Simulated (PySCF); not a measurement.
A species of formula C6H6F3N has this rotational fingerprint, computed with PBE0/def2-SVPD in PySCF (dipole) on a GFN2-xTB geometry, gas phase:

```
Rotational constants : A = 2447, B = 837.1, C = 773.5 MHz
Dipole components    : |μa| = 0.50 D, |μb| = 1.75 D, |μc| = 1.99 D
Inertial defect      : -156.94 u·Å²
κ                    : -0.92
```

Question: Which structure is it? (One computed conformer of each.)
A. `[CH2:1]=[C:2]([CH2:3][CH2:4][C:5]#[N:6])[C:7]([F:8])([F:9])[F:10]` with C1–C2–C3–C4 -89°, C2–C3–C4–C5 63°
B. `[CH:1]#[C:2][C@@H:3](/[CH:4]=[N:5]/[CH3:6])[C:7]([F:8])([F:9])[F:10]` with C2–C3–C4–N5 -120°
C. `[CH3:1]/[C:2](=[CH:3]\[C:4]([F:5])([F:6])[F:7])[CH2:8][C:9]#[N:10]` with C1–C2–C8–C9 -70°
D. `Cn1ccc(C(F)(F)F)c1`

Answer: A. It is C=C(CCC#N)C(F)(F)F, a near-prolate asymmetric top, point group C1. The candidates at the same level (rigid rotor, commonest isotopes):

```tsv
SMILES	A (MHz)	B (MHz)	C (MHz)	μa (D)	μb (D)	μc (D)	Δ (u·Å²)	point group	rotor
C/C(=C\C(F)(F)F)CC#N	2794	662.5	642.4	0.08	1.10	3.27	-156.95	C1	near-prolate asymmetric top
C=C(CCC#N)C(F)(F)F	2447	837.1	773.5	0.50	1.75	1.99	-156.94	C1	near-prolate asymmetric top
C#C[C@@H](/C=N/C)C(F)(F)F	1750	988.5	730.7	1.80	1.40	0.76	-108.41	C1	asymmetric top
Cn1ccc(C(F)(F)F)c1	3081	812.8	727.1	5.24	0.53	0.02	-90.80	C1	near-prolate asymmetric top
```

`C#C[C@@H](/C=N/C)C(F)(F)F` has A 28 % too low; `Cn1ccc(C(F)(F)F)c1` has A 26 % too high; `C/C(=C\C(F)(F)F)CC#N` has B 21 % too low. No structure here is proved a minimum.

Timing: 4 timed runs behind this (TDDFT PBE0/def2-SVPD; inputs of 16 atoms) took 32 to 93 s of wall time each, on one thread of various AMD EPYC and Arm Neoverse processors. The hosts were shared, so the times are rough.
